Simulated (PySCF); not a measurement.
The scaffold allenyl-X carries different groups X. Isolated molecules, 0 K electronic values unless said otherwise. One relaxed conformer stands for each flexible species; it need not be the lowest. Strings in code marks are SMILES. In the def2 sets, heavy atoms carry core potentials. All members: neutral, multiplicity 1. Level: ωB97X-D3(BJ)/def2-TZVP // PBE0-D3(BJ)/def2-TZVP (PySCF), beside PBE-D3(BJ)/def2-TZVP // PBE0-D3(BJ)/def2-TZVP (PySCF) at the same geometries. Delta-SCF ions had no search for a lower state.  The removal energy is E(N − 1 electrons) − E(N electrons) at the parent's geometry.

| species | vertical ionisation energy (Delta-SCF), PBE (eV) | vertical ionisation energy (Delta-SCF), ωB97X-D3(BJ) (eV) |
|---|---|---|
| `C=C=CC=C` (C–C–C–C torsion 180°) | 8.58 | 8.73 |
| `C=C=CO[SiH3]` (C–C–O–Si torsion 150°) | 8.71 | 9.01 |
| `C=C=CI` | 8.78 | 9.18 |
| `C#CC=C=C` | 8.97 | 9.19 |
| `C=C=CBr` | 9.17 | 9.56 |
| `C=C=CCO` (C–C–C–O torsion -121°, C–C–O–H torsion 57°) | 9.21 | withheld |
| `C=C=[CH][GeH3]` | 9.35 | 9.61 |
| `C=C=CCF` (C–C–C–F torsion 120°) | 9.86 | 10.16 |

Q: Fit y = a + b·x, y being the vertical ionisation energy (Delta-SCF) at the first level, to the 7 complete rows by least squares, with x = the PBE value in eV. Give a, b and the rms residual, and predict the withheld value.

A: Means of the 7 rows: x̄ = 9.06, ȳ = 9.3486 eV. Σ(x − x̄)² = 1.1756 and Σ(x − x̄)(y − ȳ) = 1.2251, so b = 1.042 and a = ȳ − b·x̄ = -0.092 eV. The rms residual is 0.081 eV. At x = 9.21 the line gives 9.50 eV. The run for `C=C=CCO` (C–C–C–O torsion -121°, C–C–O–H torsion 57°) gave 9.84 eV, so the line is off by 0.34 eV, more than twice the rms residual.

Codes: PySCF.
